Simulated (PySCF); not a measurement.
**Ionisation energy of Ra⁷⁷⁺ by level of theory**

Ra⁷⁷⁺ [Ne] 3s1 [3s1/2^1, M_J = 1/2] → Ra⁷⁸⁺ [Ne], as a difference of total energies. Computed with PySCF 2.14 in an even-tempered Gaussian basis (17 s from 31 bohr⁻², ratio 2.4; 14 p from 40 bohr⁻², ratio 2.4; 4 d from 130 bohr⁻², ratio 2.6; 4 f from 190 bohr⁻², ratio 2.6), with the two-component X2C-1e Hamiltonian. Correlated levels: 1s2 frozen; the 44 highest virtual spinors dropped. "Screened" scales the spin-orbit matrix elements by Boettger's factors to mimic the two-electron term; Breit and QED terms are absent.

```json
{"method": "GHF (spin-free)", "ionisation energy (eV)": "10902.2"}
{"method": "GMP2 (spin-free)", "ionisation energy (eV)": "10903.1"}
{"method": "GHF (screened spin-orbit)", "ionisation energy (eV)": "10900.2"}
{"method": "GMP2 (screened spin-orbit)", "ionisation energy (eV)": "10901.1"}
```

Breit and QED terms and the two-electron picture change are absent.

For comparison: 10890 ± 120 eV (theoretical estimate listed by NIST; NIST Atomic Spectra Database, ionization energies).
